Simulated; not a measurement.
C8H14S3Zr⁻, that is ZrCp(SMe)3 with one electron more. Total charge -1; doublet. Geometry PBE-D4/def2-SVP, that of the neutral singlet; atoms count from 1.

Cartesian coordinates in Å:
```
Zr 0.5340 -0.0556 0.3727
C -0.9112 -0.0134 -1.7016
C -1.1181 1.2217 -1.0199
C -1.7713 0.9354 0.2199
C -1.9625 -0.4739 0.3045
C -1.4228 -1.0614 -0.8791
H -0.4278 -0.1372 -2.6789
H -0.8429 2.2173 -1.3870
H -2.0628 1.6782 0.9739
H -2.4333 -1.0176 1.1323
H -1.4104 -2.1327 -1.1145
S 1.8638 1.9740 0.6855
C 1.9791 2.8533 -0.9258
H 2.9360 3.4119 -0.9349
H 1.1470 3.5786 -1.0304
H 1.9754 2.1483 -1.7802
S 2.1575 -1.4291 -0.8393
C 1.3937 -2.8457 -1.7220
H 0.8373 -3.4982 -1.0224
H 2.2095 -3.4348 -2.1829
H 0.7154 -2.4953 -2.5246
S 0.5419 -0.9623 2.6449
C -0.7839 -0.2265 3.6813
H -0.3292 0.5224 4.3582
H -1.2458 -1.0270 4.2911
H -1.5686 0.2697 3.0791
```

In the def2 sets Zr takes a core potential; there is no spin–orbit coupling. Single mean-field runs in def2-TZVP are fitted with def2-universal-jkfit. The highest occupied level of the charge -1 doublet lies above zero (up to 0.83 eV). By energy differences its removal costs 0.49 eV (vertical, to the charge 0 singlet, at PBE0-D4/def2-TZVP); self-interaction error and the lack of diffuse functions both raise the level.

Q: Estimate the Mulliken populations from the PBE0/def2-TZVP orbitals of the program.

A: 
```json
{"atom": "Zr1", "charge (e)": "0.74", "spin (α − β)": "0.82", "d electrons": "2.41"}
{"atom": "C2", "charge (e)": "-0.21", "spin (α − β)": "-0.02", "d electrons": "–"}
{"atom": "C3", "charge (e)": "-0.18", "spin (α − β)": "0.00", "d electrons": "–"}
{"atom": "C4", "charge (e)": "-0.23", "spin (α − β)": "0.12", "d electrons": "–"}
{"atom": "C5", "charge (e)": "-0.22", "spin (α − β)": "0.01", "d electrons": "–"}
{"atom": "C6", "charge (e)": "-0.17", "spin (α − β)": "-0.02", "d electrons": "–"}
{"atom": "H7", "charge (e)": "0.12", "spin (α − β)": "0.00", "d electrons": "–"}
{"atom": "H8", "charge (e)": "0.11", "spin (α − β)": "0.00", "d electrons": "–"}
{"atom": "H9", "charge (e)": "0.12", "spin (α − β)": "-0.01", "d electrons": "–"}
{"atom": "H10", "charge (e)": "0.13", "spin (α − β)": "0.00", "d electrons": "–"}
{"atom": "H11", "charge (e)": "0.11", "spin (α − β)": "0.00", "d electrons": "–"}
{"atom": "S12", "charge (e)": "-0.43", "spin (α − β)": "0.00", "d electrons": "–"}
{"atom": "C13", "charge (e)": "-0.34", "spin (α − β)": "0.01", "d electrons": "–"}
{"atom": "H14", "charge (e)": "0.11", "spin (α − β)": "0.01", "d electrons": "–"}
{"atom": "H15", "charge (e)": "0.11", "spin (α − β)": "0.00", "d electrons": "–"}
{"atom": "H16", "charge (e)": "0.13", "spin (α − β)": "0.01", "d electrons": "–"}
{"atom": "S17", "charge (e)": "-0.44", "spin (α − β)": "0.02", "d electrons": "–"}
{"atom": "C18", "charge (e)": "-0.36", "spin (α − β)": "0.00", "d electrons": "–"}
{"atom": "H19", "charge (e)": "0.13", "spin (α − β)": "0.00", "d electrons": "–"}
{"atom": "H20", "charge (e)": "0.12", "spin (α − β)": "0.00", "d electrons": "–"}
{"atom": "H21", "charge (e)": "0.11", "spin (α − β)": "0.00", "d electrons": "–"}
{"atom": "S22", "charge (e)": "-0.45", "spin (α − β)": "0.03", "d electrons": "–"}
{"atom": "C23", "charge (e)": "-0.34", "spin (α − β)": "0.00", "d electrons": "–"}
{"atom": "H24", "charge (e)": "0.12", "spin (α − β)": "0.01", "d electrons": "–"}
{"atom": "H25", "charge (e)": "0.11", "spin (α − β)": "0.00", "d electrons": "–"}
{"atom": "H26", "charge (e)": "0.11", "spin (α − β)": "0.00", "d electrons": "–"}
```
Mulliken values and Mayer orders depend strongly on the basis.

Q: Where does the spin sit?

A: Summed by element: Zr 0.82, C 0.11, H 0.02, S 0.05, of 1 unpaired in all. Largest on single atoms: Zr1 0.82, C4 0.12, S22 0.03.

Q: And the Mayer bond orders between bonded heavy atoms (over 0.3)?

A: Zr1–S12 1.07 (2.45 Å); Zr1–S17 1.01 (2.45 Å); Zr1–S22 0.96 (2.45 Å); C2–C3 1.31 (1.43 Å); C2–C6 1.29 (1.43 Å); C3–C4 1.25 (1.43 Å); C4–C5 1.24 (1.42 Å); C5–C6 1.33 (1.43 Å); S12–C13 0.97 (1.84 Å); S17–C18 1.00 (1.84 Å); S22–C23 0.99 (1.84 Å).
